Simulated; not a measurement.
A set of 12 reactions (redistribution), with CCSD(T)/CBS values in kJ/mol:

```json
{"reaction": "`[AlH2][SiH2]CS[SiH3]` + `OCBCl` → `[SiH3]SC[SiH2]Cl` + `OC[BH][AlH2]`", "ΔE": "80.6"}
{"reaction": "`BNC(=O)S` + `N[SiH](Cl)[GeH3]` → `B[SiH](N)Cl` + `O=C(S)[NH][GeH3]`", "ΔE": "143.0"}
{"reaction": "`[Cl][GeH2][GeH3]` + `O[SiH]([SiH3])S` → `O[SiH]([SiH3])[GeH3]` + `[SH][GeH2][Cl]`", "ΔE": "36.3"}
{"reaction": "`N[SiH2]N[SiH](N)Cl` + `N[Si@H](Cl)[Si@@H](N)O` → `N[Si@@H](Cl)[Si@@H](N)Cl` + `N[SiH2]N[SiH](N)O`", "ΔE": "-15.2"}
{"reaction": "`F[SiH]([SiH3])Cl` + `[SiH3]/C=C/[SiH3]` → `F[SiH](Cl)[SiH2][SiH3]` + `C=C[SiH3]`", "ΔE": "-9.5"}
{"reaction": "`[SiH3][O][Cd][Cl]` + `C[O][Sn][F]` → `C[O][Cd][Cl]` + `[F][Sn][O][SiH3]`", "ΔE": "13.4"}
{"reaction": "`O[Si](F)(Cl)Cl` + `O=C=N[SiH3]` → `O=C=N[Si](F)(Cl)Cl` + `O[SiH3]`", "ΔE": "16.0"}
{"reaction": "`C=[CH][SnH2][CH3]` + `N[SiH2]CF` → `C=[CH][SnH]([CH3])[F]` + `C[SiH2]N`", "ΔE": "-187.9"}
{"reaction": "`[Cl][GeH2][GeH3]` + `C[NH][GeH2][F]` → `[F][GeH2][NH][GeH3]` + `[CH3][GeH2][Cl]`", "ΔE": "-57.6"}
{"reaction": "`C=CB[SeH]` + `O[SiH2]C[SiH](O)O` → `C=CB(O)[SeH]` + `O[SiH2]C[SiH2]O`", "ΔE": "7.5"}
{"reaction": "`BS[SiH](C)Cl` + `C[SiH2]S[SiH2]Cl` → `C[SiH](Cl)S[SiH2]Cl` + `BS[SiH2]C`", "ΔE": "-3.6"}
{"reaction": "`CO[B]([AlH2])[SiH3]` + `FB(S)O[SiH3]` → `[AlH2][B]([SiH3])O[SiH3]` + `COB(F)S`", "ΔE": "6.3"}
```

Computed with an electronic-structure code on PBE0-D4/def2-TZVP structures; ΔE is electronic, products minus reactants. CCSD(T)/CBS is the MP2 limit (def2-TZVPP, def2-QZVPP) plus CCSD(T) − MP2 in def2-TZVPP, frozen cores. This one scheme is used for every species. DFT in def2-TZVPP. B3LYP here is the variant with VWN-RPA as its local correlation; programs differ in this. def2 core potentials past Kr. For Cd, Ge, Se, Sn outer-core shells are correlated without core-valence functions, which leaves a few kJ/mol of doubt a bond. Scalar relativity is left out up to krypton. One conformer a species, not always the lowest. Close contacts that the SMILES don't draw, and that count in the energies: S···Al 2.52 Å in `[AlH2][SiH2]CS[SiH3]`; Cl···B 2.18 Å in `B[SiH](N)Cl`.

Task: Give the mean, mean absolute and largest difference (level minus CCSD(T)/CBS, kJ/mol) for: PBE-D4, B3LYP-D4, ωB97M-V, PBE, r2SCAN, B3LYP, HF/def2-TZVPP, MP2/def2-TZVPP, SCS-MP2/def2-TZVPP, CCSD/def2-TZVPP, MP2/def2-QZVPP, SCS-MP2/def2-QZVPP, HF/CBS(def2), CCSD/CBS(def2). (Estimate.)

Result: the program gave:
```tsv
level	mean	mean absolute	largest
PBE-D4	1.2	7.2	19.5
B3LYP-D4	1.4	3.6	11.9
ωB97M-V	1.1	2.4	9.4
PBE	1.5	7.0	20.4
r2SCAN	0.8	3.4	9.9
B3LYP	2.0	4.3	13.3
HF/def2-TZVPP	2.0	8.5	-33.3
MP2/def2-TZVPP	-0.3	2.8	-10.0
SCS-MP2/def2-TZVPP	-0.1	2.8	-8.7
CCSD/def2-TZVPP	0.8	2.3	11.3
MP2/def2-QZVPP	-0.7	2.9	-8.2
SCS-MP2/def2-QZVPP	-0.5	2.7	-7.5
HF/CBS(def2)	1.7	8.4	-35.1
CCSD/CBS(def2)	0.2	1.6	-7.8
```

The largest T1 diagnostic in the set is 0.017, for `C[O][Sn][F]` (customary mark 0.02).

CCSD(T)/CBS is a level of theory with its own doubt, and the functionals carry their triple-zeta basis error, so these figures describe this set and don't rank the functionals.

Wall-clock times of runs on species here (6 to 15 atoms): PBE-D4/def2-TZVPP single point (47 runs), 1.1 to 12 s each on 2 to 4 threads, plus one NVIDIA H100 GPU for 7 of the runs; B3LYP-D4/def2-TZVPP single point (47 runs), 1.2 to 15 s each on 2 to 4 threads, plus one NVIDIA H100 GPU for 7 of the runs; wB97M-V/def2-TZVPP single point (47 runs), 3.9 to 27 s each on 2 to 4 threads, plus one NVIDIA H100 GPU for 7 of the runs; MP2/def2-QZVPP single point (43 runs), 4.3 to 46 s each on 2 to 4 threads, plus one NVIDIA H100 GPU for 8 of the runs; PBE0-D4/def2-TZVP relaxation (47 runs), 6 s to 2.8 min each on 2 to 4 threads, plus one NVIDIA H100 GPU for 10 of the runs; PBE0-D4/def2-TZVP vibrational analysis (30 runs), 22 s to 3.6 min each on 2 to 4 threads, plus one NVIDIA H100 GPU for 2 of the runs. They ran on various AMD EPYC, Arm Neoverse and Intel Xeon processors (where recorded). Some hosts and some GPUs were shared, so the times are rough. The program was a development build.
